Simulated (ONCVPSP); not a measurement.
**Lr: ONCV pseudisation with PBEsol, scalar-relativistic reference atom.**

lawrencium, optimised norm-conserving Vanderbilt (ONCV), made with ONCVPSP 4.0.1 (PBEsol, scalar-relativistic). Core [Xe] 4f14 5d10, reference 5f14 6s2 6p6 7s2 7p1. Waves: 6s+7s: rc 2.20 bohr, ncon 4, nbas 8, qcut 6.9 1/bohr, 2 projectors; 6p+7p: rc 2.30 bohr, ncon 4, nbas 7, qcut 6.5 1/bohr, 2 projectors; d scattering state at 0.35 Ha: rc 2.45 bohr, ncon 3, nbas 6, qcut 4.6 1/bohr, 1 projector; 5f: rc 1.40 bohr, ncon 4, nbas 8, qcut 10.5 1/bohr, 2 projectors, debl 0.5 Ha. Local part: polynomial inside 1.25 bohr (lpopt 5, dvloc0 1 Ha). Core correction: Teter function, fcfact 3.25, rcfact 1.05.

In the d channel the program set the typed energies aside and used 0.050 Ha. In the f channel the program set the typed energies aside and used -0.527, 0.250 Ha.

Q: Estimate the cutoffs (Ha) at which the residual kinetic energy of the hardest occupied pseudo-wave falls to 1 and 0.1 mHa per electron.

A: 53 Ha and 121 Ha.

Q: Does the potential have ghost states?

A: Ghosts flagged at negative energy: s at -4.1 eV; no localised positive-energy state flagged. A true bound ghost makes a file unfit for plane-wave use.

Q: Which valence shell sets the plane-wave cutoff?

A: 5f: 53 Ha for 1 mHa per electron, against 13 Ha for 6s.

Its largest configuration-test error is -6.6 meV (5f14 6s2 6p6 7s1 7p0). 2 of 4 tests not solved or not reliable.

Run time: the ONCVPSP run behind this took 9.4 s of wall time on one thread (processor not recorded).
